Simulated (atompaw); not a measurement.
# Cl (Z = 17): PAW (atompaw) pseudisation with LDA (PW92), scalar-relativistic reference atom.

```
Element                 : chlorine (Cl)
Generator               : atompaw 4.2.0.5
Type                    : PAW
Functional              : LDA (PW92)
Relativity              : scalar-relativistic
Frozen core             : [He]
Valence charge          : 15
Reference configuration : 2s2 2p6 3s2 3p4 (charge +1)
Partial waves           : 2s (bound): rc 0.55 bohr; 3s (bound): rc 0.90 bohr; 2p (bound): rc 0.55 bohr; 3p (bound): rc 0.90 bohr
Local potential         : ultrasoft scheme with l = 2 at 1 Ry, radius 0.70 bohr
Core correction         : smooth core density matched at 0.70 bohr
Augmentation charge     : gaussian compensation charge, radius 0.80 bohr; PAW radius 0.90 bohr; waves and projectors: custom rrkj gramschmidtortho
```

(1) Estimate the cutoffs (Ry, on a coarse ladder) from which the occupation-weighted sum of valence levels, in a spherical-Bessel basis at the reference potential, stays within 10 and 1 mRy of its value at 400 Ry.

(2) What does a ghost test show?

(3) Is the overlap operator S = 1 + Σ q|β⟩⟨β| positive definite (Bessel basis up to 400 Ry)?

(4) Which valence shell sets the plane-wave cutoff?

Answers

(1) 300 Ry and over 300 Ry.

(2) No extra level below or beside the all-electron valence levels (s, p, d, f tested).

(3) Yes: its lowest eigenvalue is 0.14 (s channel).

(4) 2p: its level needs over 300 Ry to come within 1 mRy, against 200 Ry for 3s.

Cost: the atompaw run behind this took 1.1 s of wall time on one thread (processor not recorded).
